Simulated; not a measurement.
Nudged elastic band run: Cl2H6HfO2Si

The input (input.yaml):

```yaml
crystal:
  periodic: [false, false, false]
  atoms:
    - { symbol: Hf, position_ang: [-0.540942, -0.761973, 0.169467] }
    - { symbol: Cl, position_ang: [-0.933658, -1.014254, 2.518501] }
    - { symbol: Cl, position_ang: [1.802924, -0.501572, -0.269101] }
    - { symbol: O, position_ang: [-1.472135, 0.777269, -0.467821] }
    - { symbol: H, position_ang: [-1.946295, 1.51624, -0.8026] }
    - { symbol: O, position_ang: [-1.166374, -2.324267, -0.729346] }
    - { symbol: H, position_ang: [-1.505476, -3.069483, -1.190498] }
    - { symbol: Si, position_ang: [2.119736, 3.270606, 1.402974] }
    - { symbol: H, position_ang: [3.457435, 2.65241, 1.529602] }
    - { symbol: H, position_ang: [1.786624, 3.465599, -0.027145] }
    - { symbol: H, position_ang: [2.11485, 4.586043, 2.08624] }
    - { symbol: H, position_ang: [1.09941, 2.397583, 2.02923] }
basis:
  gaussian: { orbitals: def2-SVP }
hamiltonian:
  xc: hf
neb:
  order_check: false
  images: 7
  f_tol: 0.03
  max_iterations: 60
  final_atoms:
    - { symbol: Hf, position_ang: [0.29085215, 0.28454357, -0.72307959] }
    - { symbol: Cl, position_ang: [-1.58913588, 0.6783196, 3.2089902] }
    - { symbol: Cl, position_ang: [1.36418568, 0.02720235, -2.85263877] }
    - { symbol: O, position_ang: [-1.39948775, 1.16800394, -0.86287332] }
    - { symbol: H, position_ang: [-2.2715197, 1.5191775, -0.8675791] }
    - { symbol: O, position_ang: [0.29477304, -1.33667717, 0.29092541] }
    - { symbol: H, position_ang: [0.1815053, -2.10386877, 0.82222914] }
    - { symbol: Si, position_ang: [1.89768871, 2.05985538, 0.74321671] }
    - { symbol: H, position_ang: [3.26418836, 1.51889186, 0.99728587] }
    - { symbol: H, position_ang: [2.06238341, 3.3795171, 0.0690552] }
    - { symbol: H, position_ang: [1.30563148, 2.34797006, 2.08701574] }
    - { symbol: H, position_ang: [-0.5849658, 1.45126558, 3.3369555] }
  initial_path:
    images:
      - { positions_ang: [[-0.540942, -0.761973, 0.169467], [-0.933658, -1.014254, 2.518501], [1.802924, -0.501572, -0.269101], [-1.472135, 0.777269, -0.467821], [-1.946295, 1.51624, -0.8026], [-1.166374, -2.324267, -0.729346], [-1.505476, -3.069483, -1.190498], [2.119736, 3.270606, 1.402974], [3.457435, 2.65241, 1.529602], [1.786624, 3.465599, -0.027145], [2.11485, 4.586043, 2.08624], [1.09941, 2.397583, 2.02923]] }
      - { positions_ang: [[-0.40201591, -0.57265516, 0.1263836], [-0.69433403, -0.76502513, 2.60564872], [1.94923783, -0.36584798, -0.41412975], [-1.35217003, 1.00039711, -0.52128805], [-1.94634632, 1.49293958, -0.82750697], [-1.1078168, -2.1701627, -0.72119636], [-1.47310529, -2.84835478, -0.87413962], [1.96542342, 3.03284323, 1.28232548], [3.25207518, 2.45994427, 1.57976702], [1.83742886, 3.36792051, -0.07788827], [1.74347092, 4.23182477, 1.99591318], [1.04425118, 2.13037728, 2.09561402]] }
      - { positions_ang: [[-0.26308981, -0.38333732, 0.08330021], [-0.45501006, -0.51579627, 2.69279644], [2.09555165, -0.23012396, -0.55915849], [-1.23220506, 1.22352522, -0.57475511], [-1.94639763, 1.46963916, -0.85241395], [-1.0492596, -2.01605841, -0.71304672], [-1.44073459, -2.62722656, -0.55778124], [1.81111084, 2.79508045, 1.16167696], [3.04671537, 2.26747855, 1.62993203], [1.88823371, 3.27024203, -0.12863155], [1.37209183, 3.87760655, 1.90558637], [0.98909236, 1.86317157, 2.16199804]] }
      - { positions_ang: [[-0.12416372, -0.19401948, 0.04021681], [-0.2156861, -0.2665674, 2.77994416], [2.24186548, -0.09439994, -0.70418724], [-1.1122401, 1.44665333, -0.62822216], [-1.94644895, 1.44633873, -0.87732092], [-0.9907024, -1.86195411, -0.70489708], [-1.40836388, -2.40609834, -0.24142285], [1.65679826, 2.55731768, 1.04102844], [2.84135555, 2.07501282, 1.68009705], [1.93903857, 3.17256354, -0.17937482], [1.00071275, 3.52338832, 1.81525955], [0.93393353, 1.59596585, 2.22838206]] }
      - { positions_ang: [[0.01476238, -0.00470164, -0.00286658], [0.02363787, -0.01733854, 2.86709187], [2.3881793, 0.04132407, -0.84921599], [-0.99227513, 1.66978144, -0.68168922], [-1.94650026, 1.42303831, -0.9022279], [-0.9321452, -1.70784981, -0.69674744], [-1.37599318, -2.18497012, 0.07493553], [1.50248568, 2.3195549, 0.92037992], [2.63599574, 1.8825471, 1.73026207], [1.98984343, 3.07488505, -0.23011809], [0.62933366, 3.16917009, 1.72493274], [0.87877471, 1.32876013, 2.29476608]] }
      - { positions_ang: [[0.08378482, 0.06760966, -0.18291983], [-0.37955556, 0.156576, 2.95256646], [2.1321809, 0.03779364, -1.35007168], [-1.09407828, 1.54433707, -0.72698524], [-2.02775512, 1.44707311, -0.8935657], [-0.62541564, -1.61505665, -0.44982923], [-0.98661856, -2.16469478, 0.26175893], [1.60128644, 2.25463002, 0.87608912], [2.79304389, 1.79163329, 1.54701802], [2.00797842, 3.15104306, -0.15532477], [0.79840812, 2.96387009, 1.81545349], [0.51283959, 1.35938649, 2.55531343]] }
      - { positions_ang: [[0.15280726, 0.13992096, -0.36297308], [-0.782749, 0.33049053, 3.03804104], [1.87618249, 0.03426321, -1.85092738], [-1.19588144, 1.41889269, -0.77228127], [-2.10900998, 1.47110791, -0.8849035], [-0.31868608, -1.52226349, -0.20291101], [-0.59724394, -2.14441944, 0.44858234], [1.7000872, 2.18970514, 0.83179832], [2.95009205, 1.70071948, 1.36377397], [2.02611342, 3.22720108, -0.08053145], [0.96748257, 2.75857008, 1.90597424], [0.14690446, 1.39001286, 2.81586079]] }
      - { positions_ang: [[0.2218297, 0.21223227, -0.54302633], [-1.18594244, 0.50440507, 3.12351562], [1.62018409, 0.03073278, -2.35178307], [-1.29768459, 1.29344831, -0.8175773], [-2.19026484, 1.4951427, -0.8762413], [-0.01195652, -1.42947033, 0.0440072], [-0.20786932, -2.12414411, 0.63540574], [1.79888795, 2.12478026, 0.78750751], [3.1071402, 1.60980567, 1.18052992], [2.04424842, 3.30335909, -0.00573812], [1.13655702, 2.55327007, 1.99649499], [-0.21903067, 1.42063922, 3.07640814]] }
      - { positions_ang: [[0.29085215, 0.28454357, -0.72307959], [-1.58913588, 0.6783196, 3.2089902], [1.36418568, 0.02720235, -2.85263877], [-1.39948775, 1.16800394, -0.86287332], [-2.2715197, 1.5191775, -0.8675791], [0.29477304, -1.33667717, 0.29092541], [0.1815053, -2.10386877, 0.82222914], [1.89768871, 2.05985538, 0.74321671], [3.26418836, 1.51889186, 0.99728587], [2.06238341, 3.3795171, 0.0690552], [1.30563148, 2.34797006, 2.08701574], [-0.5849658, 1.45126558, 3.3369555]] }
```

Run as:

```bash
$ dft run input.yaml --threads 4 --pin off --max-ram 5120MiB --backend cpu --events-out ev --progress --plain --runs-dir out
```

Output, in part (warnings, iteration lines):

```
NEB end point (image 0): max|allowed force component| = 2.493e-3 eV/Å (the criterion of neb.relax_end_points is 1.000e-2)
NEB end point (image 8): max|allowed force component| = 2.165e-2 eV/Å (the criterion of neb.relax_end_points is 1.000e-2)
NEB iter   1: max|band force component| = 2.346e1 eV/Å  barrier→ = 6.8866 eV  barrier← = 4.5876 eV  Δτ_max = 0.2000 Å  (363 SCF iters)
NEB iter   2: max|band force component| = 2.540e0 eV/Å  barrier→ = 4.6937 eV  barrier← = 2.3947 eV  Δτ_max = 0.2000 Å  (291 SCF iters)
NEB iter   3: max|band force component| = 1.620e0 eV/Å  barrier→ = 3.4941 eV  barrier← = 1.1951 eV  Δτ_max = 0.2000 Å  (273 SCF iters)
NEB iter   4: max|band force component| = 1.112e0 eV/Å  barrier→ = 3.1790 eV  barrier← = 0.8800 eV  Δτ_max = 0.2000 Å  (264 SCF iters)
NEB iter   5: max|band force component| = 9.124e-1 eV/Å  barrier→ = 3.1282 eV  barrier← = 0.8292 eV  Δτ_max = 0.2000 Å  (266 SCF iters)
NEB iter   6: max|band force component| = 8.105e-1 eV/Å  barrier→ = 3.0195 eV  barrier← = 0.7205 eV  Δτ_max = 0.1993 Å  (266 SCF iters)
NEB iter   7: max|band force component| = 8.519e-1 eV/Å  barrier→ = 2.9139 eV  barrier← = 0.6148 eV  Δτ_max = 0.1011 Å  (263 SCF iters)
NEB iter   8: max|band force component| = 3.707e-1 eV/Å  barrier→ = 2.8376 eV  barrier← = 0.5385 eV  CI = image 5  Δτ_max = 0.2000 Å  (271 SCF iters)
NEB iter   9: max|band force component| = 5.974e-1 eV/Å  barrier→ = 2.8566 eV  barrier← = 0.5576 eV  CI = image 5  Δτ_max = 0.1005 Å  (263 SCF iters)
NEB iter  10: max|band force component| = 5.435e-1 eV/Å  barrier→ = 2.8851 eV  barrier← = 0.5861 eV  CI = image 5  Δτ_max = 0.1013 Å  (267 SCF iters)
NEB iter  11: max|band force component| = 6.180e-1 eV/Å  barrier→ = 2.9005 eV  barrier← = 0.6014 eV  CI = image 5  Δτ_max = 0.2000 Å  (266 SCF iters)
NEB iter  12: max|band force component| = 9.902e-1 eV/Å  barrier→ = 3.0519 eV  barrier← = 0.7528 eV  CI = image 5  Δτ_max = 0.2000 Å  (264 SCF iters)
NEB iter  13: max|band force component| = 1.196e0 eV/Å  barrier→ = 3.1374 eV  barrier← = 0.8383 eV  CI = image 5  Δτ_max = 0.2000 Å  (267 SCF iters)
NEB iter  14: max|band force component| = 1.889e0 eV/Å  barrier→ = 3.4297 eV  barrier← = 1.1306 eV  CI = image 5  Δτ_max = 0.2000 Å  (263 SCF iters)
NEB iter  15: max|band force component| = 1.558e0 eV/Å  barrier→ = 3.4206 eV  barrier← = 1.1215 eV  CI = image 5  Δτ_max = 0.2000 Å  (263 SCF iters)
NEB iter  16: max|band force component| = 9.955e-1 eV/Å  barrier→ = 3.3377 eV  barrier← = 1.0387 eV  CI = image 5  Δτ_max = 0.2000 Å  (263 SCF iters)
NEB iter  17: max|band force component| = 1.001e0 eV/Å  barrier→ = 3.3576 eV  barrier← = 1.0586 eV  CI = image 5  Δτ_max = 0.2000 Å  (263 SCF iters)
NEB iter  18: max|band force component| = 9.006e-1 eV/Å  barrier→ = 3.2679 eV  barrier← = 0.9688 eV  CI = image 5  Δτ_max = 0.2000 Å  (270 SCF iters)
NEB iter  19: max|band force component| = 5.990e-1 eV/Å  barrier→ = 3.2457 eV  barrier← = 0.9466 eV  CI = image 5  Δτ_max = 0.1828 Å  (268 SCF iters)
NEB iter  20: max|band force component| = 5.209e-1 eV/Å  barrier→ = 3.2058 eV  barrier← = 0.9068 eV  CI = image 5  Δτ_max = 0.1743 Å  (268 SCF iters)
NEB iter  21: max|band force component| = 2.959e-1 eV/Å  barrier→ = 3.2164 eV  barrier← = 0.9173 eV  CI = image 5  Δτ_max = 0.1879 Å  (267 SCF iters)
NEB iter  22: max|band force component| = 6.828e-1 eV/Å  barrier→ = 3.2097 eV  barrier← = 0.9107 eV  CI = image 5  Δτ_max = 0.1017 Å  (273 SCF iters)
NEB iter  23: max|band force component| = 2.117e-1 eV/Å  barrier→ = 3.2015 eV  barrier← = 0.9024 eV  CI = image 5  Δτ_max = 0.1995 Å  (266 SCF iters)
NEB iter  24: max|band force component| = 1.167e0 eV/Å  barrier→ = 3.1930 eV  barrier← = 0.8940 eV  CI = image 5  Δτ_max = 0.1024 Å  (268 SCF iters)
NEB iter  25: max|band force component| = 3.665e-1 eV/Å  barrier→ = 3.1863 eV  barrier← = 0.8872 eV  CI = image 5  Δτ_max = 0.2000 Å  (268 SCF iters)
NEB iter  26: max|band force component| = 7.703e-1 eV/Å  barrier→ = 3.1825 eV  barrier← = 0.8835 eV  CI = image 5  Δτ_max = 0.1023 Å  (268 SCF iters)
NEB iter  27: max|band force component| = 1.880e-1 eV/Å  barrier→ = 3.1790 eV  barrier← = 0.8799 eV  CI = image 5  Δτ_max = 0.2000 Å  (267 SCF iters)
NEB iter  28: max|band force component| = 7.514e-1 eV/Å  barrier→ = 3.1781 eV  barrier← = 0.8791 eV  CI = image 5  Δτ_max = 0.0976 Å  (267 SCF iters)
NEB iter  29: max|band force component| = 2.604e-1 eV/Å  barrier→ = 3.1775 eV  barrier← = 0.8784 eV  CI = image 5  Δτ_max = 0.1955 Å  (270 SCF iters)
NEB iter  30: max|band force component| = 4.009e-1 eV/Å  barrier→ = 3.1762 eV  barrier← = 0.8771 eV  CI = image 5  Δτ_max = 0.1007 Å  (259 SCF iters)
NEB iter  31: max|band force component| = 1.562e-1 eV/Å  barrier→ = 3.1753 eV  barrier← = 0.8763 eV  CI = image 5  Δτ_max = 0.1843 Å  (270 SCF iters)
NEB iter  32: max|band force component| = 5.675e-1 eV/Å  barrier→ = 3.1744 eV  barrier← = 0.8754 eV  CI = image 5  Δτ_max = 0.0980 Å  (270 SCF iters)
NEB iter  33: max|band force component| = 1.892e-1 eV/Å  barrier→ = 3.1737 eV  barrier← = 0.8746 eV  CI = image 5  Δτ_max = 0.2000 Å  (268 SCF iters)
NEB iter  34: max|band force component| = 8.784e-1 eV/Å  barrier→ = 3.1733 eV  barrier← = 0.8742 eV  CI = image 5  Δτ_max = 0.0988 Å  (267 SCF iters)
NEB iter  35: max|band force component| = 2.657e-1 eV/Å  barrier→ = 3.1731 eV  barrier← = 0.8740 eV  CI = image 5  Δτ_max = 0.1960 Å  (267 SCF iters)
NEB iter  36: max|band force component| = 8.243e-1 eV/Å  barrier→ = 3.1726 eV  barrier← = 0.8736 eV  CI = image 5  Δτ_max = 0.0998 Å  (269 SCF iters)
NEB iter  37: max|band force component| = 1.877e-1 eV/Å  barrier→ = 3.1725 eV  barrier← = 0.8735 eV  CI = image 5  Δτ_max = 0.1892 Å  (258 SCF iters)
NEB iter  38: max|band force component| = 5.349e-1 eV/Å  barrier→ = 3.1724 eV  barrier← = 0.8734 eV  CI = image 5  Δτ_max = 0.1015 Å  (249 SCF iters)
NEB iter  39: max|band force component| = 1.017e0 eV/Å  barrier→ = 3.1725 eV  barrier← = 0.8735 eV  CI = image 5  Δτ_max = 0.0477 Å  (239 SCF iters)
NEB iter  40: max|band force component| = 5.201e-1 eV/Å  barrier→ = 3.1725 eV  barrier← = 0.8735 eV  CI = image 5  Δτ_max = 0.0702 Å  (229 SCF iters)
NEB iter  41: max|band force component| = 1.660e-1 eV/Å  barrier→ = 3.1725 eV  barrier← = 0.8734 eV  CI = image 5  Δτ_max = 0.0709 Å  (227 SCF iters)
NEB iter  42: max|band force component| = 8.535e-2 eV/Å  barrier→ = 3.1724 eV  barrier← = 0.8734 eV  CI = image 5  Δτ_max = 0.0975 Å  (239 SCF iters)
NEB iter  43: max|band force component| = 5.716e-1 eV/Å  barrier→ = 3.1724 eV  barrier← = 0.8733 eV  CI = image 5  Δτ_max = 0.0501 Å  (260 SCF iters)
NEB iter  44: max|band force component| = 2.331e-1 eV/Å  barrier→ = 3.1724 eV  barrier← = 0.8733 eV  CI = image 5  Δτ_max = 0.1039 Å  (269 SCF iters)
NEB iter  45: max|band force component| = 1.249e0 eV/Å  barrier→ = 3.1723 eV  barrier← = 0.8732 eV  CI = image 5  Δτ_max = 0.0498 Å  (258 SCF iters)
NEB iter  46: max|band force component| = 5.229e-1 eV/Å  barrier→ = 3.1723 eV  barrier← = 0.8732 eV  CI = image 5  Δτ_max = 0.1012 Å  (257 SCF iters)
NEB iter  47: max|band force component| = 6.533e-1 eV/Å  barrier→ = 3.1723 eV  barrier← = 0.8732 eV  CI = image 5  Δτ_max = 0.0493 Å  (260 SCF iters)
NEB iter  48: max|band force component| = 2.531e-1 eV/Å  barrier→ = 3.1722 eV  barrier← = 0.8732 eV  CI = image 5  Δτ_max = 0.0962 Å  (240 SCF iters)
NEB iter  49: max|band force component| = 2.580e-1 eV/Å  barrier→ = 3.1722 eV  barrier← = 0.8732 eV  CI = image 5  Δτ_max = 0.0497 Å  (232 SCF iters)
NEB iter  50: max|band force component| = 6.628e-1 eV/Å  barrier→ = 3.1722 eV  barrier← = 0.8732 eV  CI = image 5  Δτ_max = 0.0245 Å  (207 SCF iters)
NEB iter  51: max|band force component| = 2.501e-1 eV/Å  barrier→ = 3.1722 eV  barrier← = 0.8732 eV  CI = image 5  Δτ_max = 0.0483 Å  (211 SCF iters)
NEB iter  52: max|band force component| = 1.482e-1 eV/Å  barrier→ = 3.1722 eV  barrier← = 0.8732 eV  CI = image 5  Δτ_max = 0.0493 Å  (235 SCF iters)
NEB iter  53: max|band force component| = 6.403e-1 eV/Å  barrier→ = 3.1722 eV  barrier← = 0.8732 eV  CI = image 5  Δτ_max = 0.0245 Å  (235 SCF iters)
NEB iter  54: max|band force component| = 2.122e-1 eV/Å  barrier→ = 3.1722 eV  barrier← = 0.8732 eV  CI = image 5  Δτ_max = 0.0357 Å  (212 SCF iters)
NEB iter  55: max|band force component| = 3.056e-1 eV/Å  barrier→ = 3.1722 eV  barrier← = 0.8732 eV  CI = image 5  Δτ_max = 0.0180 Å  (225 SCF iters)
NEB iter  56: max|band force component| = 9.279e-2 eV/Å  barrier→ = 3.1722 eV  barrier← = 0.8732 eV  CI = image 5  Δτ_max = 0.0362 Å  (223 SCF iters)
NEB iter  57: max|band force component| = 5.286e-2 eV/Å  barrier→ = 3.1722 eV  barrier← = 0.8732 eV  CI = image 5  Δτ_max = 0.0355 Å  (221 SCF iters)
NEB iter  58: max|band force component| = 3.248e-1 eV/Å  barrier→ = 3.1722 eV  barrier← = 0.8732 eV  CI = image 5  Δτ_max = 0.0179 Å  (243 SCF iters)
NEB iter  59: max|band force component| = 1.090e-1 eV/Å  barrier→ = 3.1722 eV  barrier← = 0.8732 eV  CI = image 5  Δτ_max = 0.0362 Å  (206 SCF iters)
NEB iter  60: max|band force component| = 1.241e-1 eV/Å  barrier→ = 3.1722 eV  barrier← = 0.8732 eV  CI = image 5  Δτ_max = 0.0181 Å  (197 SCF iters)
Error: NEB band did not converge after 60 iterations: max|band force component| = 1.24e-1 eV/Å (threshold 3.0e-2); raise `neb.max_iterations` in a new run, which can start from the last band evaluated (`neb.initial_path`, with `crystal.atoms` and `neb.final_atoms` set to its first and last images), …
```

The run ended unconverged. The band didn't meet its force threshold, so its energies are provisional: the largest band force was still 0.12 eV/Å, and over the last iterations the top stayed at 3.17 eV. Neighbouring images lie up to 2.0 Å apart, so the band is torn or far too coarse. The orbitals stay closed-shell, which can raise the energy where a bond breaks towards radicals; this wasn't checked here.

Final band (atoms are numbered from 1 in the order of the input):

| image | path coordinate (Å) | energy (eV) | Hf1–Cl2 (Å) | Si8–H12 (Å) | Hf1–Si8 (Å) |
| --- | --- | --- | --- | --- | --- |
| 0 | 0.00 | 0.00 | 2.39 | 1.48 | 4.99 |
| 1 | 1.95 | 0.00 | 2.40 | 1.48 | 5.01 |
| 2 | 3.90 | 0.01 | 2.40 | 1.48 | 5.01 |
| 3 | 5.85 | 0.16 | 2.40 | 1.47 | 4.54 |
| 4 | 7.80 | 0.69 | 2.45 | 1.48 | 3.61 |
| 5 | 9.75 | 3.17 | 2.73 | 2.07 | 2.88 |
| 6 | 10.59 | 2.54 | 3.17 | 2.63 | 2.87 |
| 7 | 11.42 | 2.35 | 3.78 | 3.11 | 2.83 |
| 8 | 12.25 | 2.30 | 4.38 | 3.64 | 2.81 |

Time of the run: 13 min on 4 threads of Arm Neoverse V1, with other jobs on the host, peak memory 0.45 GiB.
